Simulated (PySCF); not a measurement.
Al$_{2}$Cl$_{2}$F$_{4}$, singlet, geometry from GFN2-xTB (such geometries of metal compounds can be far from the true shape). Base run: SCAN/STO-3G (PySCF).

The PySCF input:
```python
from pyscf import gto, scf, dft

mol = gto.M(
    atom='''
Al    1.45964656   -0.00886966    0.00954025
Al   -1.45964656    0.00886966   -0.00954025
Cl    0.00973733    1.60173173   -0.00065421
F     2.23181311   -0.01297337    1.45524415
F     2.25063673   -0.01426459   -1.42594686
Cl   -0.00973733   -1.60173173    0.00065421
F    -2.25063673    0.01426459    1.42594686
F    -2.23181311    0.01297337   -1.45524415
''',
    basis='sto-3g',
    verbose=4,
)

mf = dft.RKS(mol)
mf.xc = 'scan'
mf.kernel()
mf.analyze()
```

Variants of this job, named by their change:

```json
[
 {"change": "base", "ΔE vs base (mEh)": "0.000", "grid points": "133168", "electrons on the grid": "96.00010"},
 {"change": "grids.level = 5", "ΔE vs base (mEh)": "-8.854", "grid points": "347704", "electrons on the grid": "96.00000"},
 {"change": "grids.prune = dft.gen_grid.sg1_prune", "ΔE vs base (mEh)": "0.092", "grid points": "51200", "electrons on the grid": "96.00047"},
 {"change": "grids.prune = off", "ΔE vs base (mEh)": "0.005", "grid points": "229480", "electrons on the grid": "96.00010"},
 {"change": "grids.level = 7", "ΔE vs base (mEh)": "-12.184", "grid points": "698704", "electrons on the grid": "96.00000"},
 {"change": "grids.level = 2", "ΔE vs base (mEh)": "-27.470", "grid points": "93688", "electrons on the grid": "96.00001"},
 {"change": "grids.atom_grid = (150, 974)", "ΔE vs base (mEh)": "-11.194", "grid points": "616320", "electrons on the grid": "96.00000"},
 {"change": "grids.atom_grid = (50, 194)", "ΔE vs base (mEh)": "-82.241", "grid points": "51752", "electrons on the grid": "96.00071"},
 {"change": "grids.radi_method = delley", "ΔE vs base (mEh)": "-12.964", "grid points": "137560", "electrons on the grid": "96.00011"},
 {"change": "grids.prune = dft.gen_grid.treutler_prune", "ΔE vs base (mEh)": "-0.033", "grid points": "123400", "electrons on the grid": "96.00009"},
 {"change": "small_rho_cutoff = 0", "ΔE vs base (mEh)": "0.000", "grid points": "133168", "electrons on the grid": "96.00010"}
]
```
